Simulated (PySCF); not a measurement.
Input for PySCF:
```python
from pyscf import gto, scf
from pyscf.prop import polarizability

mol = gto.M(
    atom='''
B    -0.503773   -0.144917    0.856097
H    -1.253055   -0.128522    1.773318
O     0.579721   -0.943096    0.830968
C     0.930861   -1.827623    1.863140
H     0.217542   -1.784938    2.690752
H     0.958392   -2.843647    1.461935
H     1.925723   -1.562740    2.229327
O    -0.747079    0.649748   -0.183463
Si   -0.230064    1.168923   -1.625646
H     0.574619    2.366004   -1.374567
H    -1.484264    1.463286   -2.318030
H     0.554507    0.162747   -2.343055
''',
    basis='6-31g',
    charge=0,
    spin=0,
    verbose=4,
)

mf = scf.RHF(mol)
mf.kernel()
alpha = mf.Polarizability().polarizability()[2, 2]
print('alpha_zz =', alpha)
```

Question: What is the computed total energy (PySCF with HF/6-31G, polarisability)?

Answer: -505.2379 Eh

Question: Give the HOMO energy at the level HF/6-31G, polarisability.

Answer: -12.03 eV

Question: Give the dipole moment at the level HF/6-31G, polarisability.

Answer: 1.46 D

Question: What Mulliken (on the basis functions themselves) charges in atom order does HF/6-31G, polarisability give?

Answer: B1 0.90, H2 -0.10, O3 -0.75, C4 -0.10, H5 0.15, H6 0.17, H7 0.17, O8 -1.02, Si9 1.22, H10 -0.21, H11 -0.20, H12 -0.22

Question: Estimate the number of basis functions that HF/6-31G, polarisability returns for this input.

Answer: 63
